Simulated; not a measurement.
The numbers below are computed, except where a source is named.
Fe I, 26 electrons, occupied as [Ar] 3d7 4s1 (not the ground configuration).

Level of theory: Dirac Kohn-Sham, exchange-only LDA, spin-unpolarised, spherical densities, finite nucleus; open shells are shared between the two j in proportion to 2j + 1; Fermi nuclear charge, rms radius 3.7377 fm (a radial shooting solver on a logarithmic mesh with Libxc functionals).

Energy parts (hartree):
part                   energy
total             -1268.03144
kinetic            1286.58411
electron-nucleus  -3044.44600
Hartree             541.02806
exchange            -51.19762

Orbitals (lengths in bohr, moments of r in powers of bohr; r(max) is where P^2 peaks; r(90%) holds 90 % of the orbital's charge):
orbital  occ.  eigenvalue (hartree)  r(90%)     <r^2>   r(max)  small-component weight
1s1/2       2             -256.3334   0.105  0.004611  0.03833                8.72e-03
2s1/2       2             -29.81165   0.415   0.08449   0.2229                1.60e-03
2p1/2       2             -25.71241   0.384   0.06727   0.1781                1.58e-03
2p3/2       4             -25.25492   0.388   0.06890   0.1806                1.56e-03
3s1/2       2              -3.22675    1.23    0.7706   0.7022                3.46e-04
3p1/2       2              -2.03553    1.33    0.8750   0.7095                3.06e-04
3p3/2       4              -1.97928    1.35    0.8955   0.7170                3.00e-04
4s1/2       1              -0.13235    5.07     12.49    2.537                2.50e-05
3d3/2     2.8              -0.11164    2.37     2.394   0.7173                1.70e-04
3d5/2     4.2              -0.10666    2.39     2.452   0.7203                1.69e-04

The highest occupied level is 3d5/2 at -2.902 eV. The density falls to 0.001 e/bohr^3 at r = 4.35 bohr.

Time and hardware: the run behind this took 0.16 s on one thread (processor not recorded).
